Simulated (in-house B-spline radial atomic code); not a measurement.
Ionisation energies with and without relativity, with size and susceptibility from the Dirac run. Dirac energy differences include first-order Breit, QED and recoil terms. NIST's values go from ground level to ground level; the uncertainty of those that are theory runs from under 0.1 % in few-electron ions to several per cent in heavy many-electron ones. Computed with a B-spline radial code for spherical atoms: non-relativistic Hartree-Fock and Dirac-Hartree-Fock, averages of the configuration (point nuclei without relativity, finite nuclei with it).

For ions that NIST doesn't list, the configuration is carried over from the isoelectronic series.

| ion | configuration | configuration after | ionisation non-relativistic (eV) | ionisation Dirac Breit and QED (eV) | tabulated value (eV) | tabulated kind | radius at density 0.001 (bohr) | diamagnetic susceptibility (10⁻⁶ cm³/mol) |
| --- | --- | --- | --- | --- | --- | --- | --- | --- |
| Lr5+ | [Rn] 5f12 | [Rn] 5f11 | 94.00 | 80.80 | 80 | tabulated theory | 2.961 | -31.866 |
| Rf5+ | [Rn] 5f13 | [Rn] 5f12 | 96.07 | 82.36 | 77 | tabulated theory | 2.936 | -31.554 |
| Db5+ | [Rn] 5f14 | [Rn] 5f13 | 98.12 | 83.89 | 86 | tabulated theory | 2.911 | -31.242 |
| Sg5+ | [Rn] 5f14 6d1 | [Rn] 5f14 | ? | ? | ? | semi-empirical | ? | ? |
| Bh5+ | [Rn] 5f14 6d2 | [Rn] 5f14 6d1 | 61.98 | 59.38 | 62.1 | semi-empirical | 3.192 | -33.466 |
| Hs5+ | [Rn] 5f14 6d3 | [Rn] 5f14 6d2 | 64.39 | 61.71 | 64 | semi-empirical | 3.228 | -34.287 |
| Mt5+ | [Rn] 5f14 6d4 | [Rn] 5f14 6d3 | 66.81 | 64.04 | - | - | 3.236 | -34.956 |
| Ds5+ | [Rn] 5f14 6d5 | [Rn] 5f14 6d4 | ? | ? | ? | tabulated theory | ? | ? |
| Rg5+ | [Rn] 5f14 6d5 7s1 | [Rn] 5f14 6d5 | ? | ? | - | - | ? | ? |
| Cn5+ | [Rn] 5f14 6d5 7s2 | [Rn] 5f14 6d5 7s1 | - | 65.57 | - | - | 3.419 | -38.696 |

Q: Fill in the row of Sg5+.

A: ionisation non-relativistic (eV): 59.56; ionisation Dirac Breit and QED (eV): 57.06; tabulated value (eV): 59.3; radius at density 0.001 (bohr): 3.103; diamagnetic susceptibility (10⁻⁶ cm³/mol): -32.463.

Q: Fill in the row of Ds5+.

A: ionisation non-relativistic (eV): 69.24; ionisation Dirac Breit and QED (eV): 66.37; tabulated value (eV): 65; radius at density 0.001 (bohr): 3.228; diamagnetic susceptibility (10⁻⁶ cm³/mol): -35.499.

Q: Fill in the row of Rg5+.

A: ionisation non-relativistic (eV): 51.26; ionisation Dirac Breit and QED (eV): 63.03; radius at density 0.001 (bohr): 3.366; diamagnetic susceptibility (10⁻⁶ cm³/mol): -37.239.

Cost: 39 timed runs behind this took 0.09 to 2.2 s of wall time each (median 1.5 s), on one thread (processor not recorded).
